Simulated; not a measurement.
A nudged elastic band was laid between two geometries of CH2AlNO (6 atoms, charge 0, multiplicity 1).

Computed with RKS BHLYP/6-31G* in the program.

```yaml
movable_images: 9
climbing_image: yes
spring: 5.0 eV/Å²
optimiser: quadratic models (default)
start_path: IDPP
force_threshold: 0.05 eV/Å
iteration_limit: 40
end_points: relaxed
```

Image 0:

```xyz
6
Properties=species:S:1:pos:R:3
N 1.109 -0.892 -1.077
C 0.363 -0.309 -0.272
O 0.302 -0.540 1.089
Al -0.857 0.706 0.750
H 0.970 -0.549 -2.016
H -1.888 1.584 1.526
```

Image 10:

```xyz
6
Properties=species:S:1:pos:R:3
N 0.799 -0.484 -1.513
C 0.191 -0.085 -0.507
O 0.312 -0.494 0.833
Al -0.898 0.745 0.765
H 1.468 -1.213 -1.273
H -1.872 1.531 1.695
```

Question: Which bonds break or form, and what moves?

Answer: No bond is made or broken. The dihedral H5–N1–C2–O3 changes from 180 to 0° by way of a nearly straight angle H5–N1–C2 (up to 177°), not by a turn about the bond.

Question: What energy profile does the band end with?

Answer: The run converged. The highest image is number 5 of 0 to 10, 21.0 kcal/mol above the first end and 20.8 kcal/mol above the last; the last end lies 0.2 kcal/mol above the first. A vibrational analysis at the climbing image gives one clearly imaginary mode, 988i cm⁻¹: a first-order saddle point.

| image | path coordinate (Å) | energy (kcal/mol) | angle H5–N1–C2 (°) |
| --- | --- | --- | --- |
| 0 | 0.00 | 0.0 | 111 |
| 1 | 0.19 | 0.7 | 115 |
| 2 | 0.39 | 3.2 | 123 |
| 3 | 0.58 | 8.5 | 136 |
| 4 | 0.78 | 16.7 | 157 |
| 5 | 0.97 | 21.0 | 177 |
| 6 | 1.16 | 17.4 | 158 |
| 7 | 1.34 | 10.4 | 140 |
| 8 | 1.52 | 4.6 | 127 |
| 9 | 1.70 | 1.2 | 118 |
| 10 | 1.89 | 0.2 | 111 |

Question: What is the geometry of the highest image?

Answer: 
```xyz
6
Properties=species:S:1:pos:R:3:forces:R:3
N 0.810 -0.727 -1.274 0.01 0.03 0.00
C 0.236 -0.207 -0.359 0.00 -0.02 0.01
O 0.520 -0.164 0.995 0.00 0.00 0.00
Al -0.972 0.734 0.817 -0.01 0.01 0.00
H 1.308 -1.112 -2.029 -0.01 -0.01 0.00
H -1.902 1.477 1.849 0.00 0.00 0.00
```

Question: What are the harmonic wavenumbers there?

Answer: 988i, 297, 325, 349, 410, 469, 652, 759, 1025, 1981, 2045, 4063 cm⁻¹.

Run time: 4.1 min on 1 thread of Intel(R) Xeon(R) 6975P-C (Granite Rapids), on a shared host, peak memory 0.14 GiB.
